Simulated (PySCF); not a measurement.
**Rf⁶⁵⁺ (rutherfordium, charge +65) across methods**

[Kr] 4d3, high-spin 4F determinant. All numbers are calculated (PySCF 2.14, no relativity, point nucleus, in an even-tempered Gaussian basis (17 s from 11 bohr⁻², ratio 2.5; 11 p from 14 bohr⁻², ratio 2.5; 8 d from 14 bohr⁻², ratio 2.5; 4 f from 59 bohr⁻², ratio 2.7; 3 g from 88 bohr⁻², ratio 2.7)).

```tsv
method	E (hartree)	mean ε 4p α (eV)	mean ε 4p β (eV)	mean ε 4d α (eV)	Σ⟨r²⟩ (bohr²)	⟨S²⟩
PBE0	-30767.30	-4703.2	-4686.6	-4452.0	1.345	3.750
B3LYP	-30767.86	-4700.2	-4684.5	-4449.9	1.345	3.750
TPSSh	-30767.18	-4696.1	-4681.2	-4445.6	1.345	3.750
r2SCAN	-30767.70	-4694.8	-4679.3	-4443.3	1.346	3.750
PBE	-30766.99	-4688.6	-4676.3	-4440.8	1.345	3.750
UHF	-30765.90630	-4745.2	-4715.0	-4483.9	1.346	3.750
LDA	-30754.57	-4687.6	-4676.2	-4439.8	1.345	3.750
```

A non-relativistic calculation at this Z misses sizeable relativistic shifts. Spin-orbit coupling is strong in this species (close to jj coupling), so the high-spin LS determinant is a model state, not a physical level.
